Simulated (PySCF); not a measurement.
# Finite-field polarisability of Sn²⁺ (tin, charge +2)

[Kr] 4d10 5s2, closed-shell 1S. All numbers are calculated (PySCF 2.14, a scalar-relativistic core potential, in aug-cc-pwCVDZ-PP with ECP28MDF). Frozen: 4s2 4p6 4d10. Energy changes in a uniform field (μhartree):

```json
{"axis": "x", "F (au)": "0.0034", "HF": "-102.224", "MP2": "-98.511", "CCSD": "-96.858", "CCSD(T)": "-96.858"}
{"axis": "x", "F (au)": "0.0068", "HF": "-408.920", "MP2": "-394.073", "CCSD": "-387.460", "CCSD(T)": "-387.460"}
```

**Question.** Derive α along x at CCSD(T) from the two fields.

**Answer.** With ΔE = −αF²/2 − γF⁴/24, α = −(16 ΔE(F) − ΔE(2F))/(6F²) = 16.76 bohr³.

**Question.** And the mean polarisability at each level?

**Answer.** HF 17.69, MP2 17.04, CCSD 16.76, CCSD(T) 16.76 bohr³.

A double-zeta set is small for polarisabilities.
